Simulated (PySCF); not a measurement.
AlAsH₆O₂, neutral, multiplicity 1. Atoms are numbered in the order given.

```xyz
10

Al    -0.7236     0.1311     1.2796
H     -1.3971    -1.2525     1.6320
O      0.5734     0.7920     2.1944
H      0.9766     0.3590     2.9517
O     -1.6330     1.2416     0.3253
H     -1.4142     2.1776     0.2863
As     0.5276    -0.5315    -1.0958
H      1.6390    -1.4897    -1.5028
H      1.1019     0.6866    -1.7945
H     -0.4330    -0.9143    -2.2049
```
Charge 0, spin multiplicity 1.

The structure is a stationary point at B3LYP-D3(BJ)/def2-SVP. The structure was generated by enumeration; whether it is a known compound was not checked. One conformer was computed; it need not be the lowest.

Calculation: TDDFT-PBE/def2-SVPD (PySCF).

Vertical excitations. The molecule is in vacuum.

Computed excitation energies, oscillator strengths and character:
```tsv
state	energy (eV)	λ (nm)	f	main pairs
S1	5.60	221	0.006	HOMO→LUMO 96 %
S2	5.73	216	0.045	HOMO→LUMO+1 72 %, HOMO→LUMO+2 24 %
S3	5.90	210	0.062	HOMO→LUMO+2 62 %, HOMO→LUMO+1 20 %
S4	5.94	209	0.009	HOMO−1→LUMO 90 %
S5	6.05	205	0.004	HOMO−1→LUMO+1 93 %
S6	6.07	204	0.010	HOMO−2→LUMO 73 %, HOMO−1→LUMO+2 22 %
S7	6.19	200	0.060	HOMO−1→LUMO+2 61 %, HOMO−2→LUMO 14 %
S8	6.21	200	0.004	HOMO−2→LUMO+1 89 %
S9	6.31	196	0.041	HOMO−2→LUMO+2 68 %, HOMO→LUMO+3 16 %
S10	6.52	190	0.112	HOMO→LUMO+3 69 %
T1	5.29	235	0	HOMO→LUMO 94 %
T2	5.40	230	0	HOMO→LUMO+2 75 %, HOMO→LUMO+1 21 %
T3	5.49	226	0	HOMO→LUMO+1 75 %, HOMO→LUMO+2 20 %
T4	5.81	213	0	HOMO−1→LUMO 93 %
```
Triplets are in the Tamm–Dancoff approximation, which puts them higher than full response would, so one can lie above its singlet here.
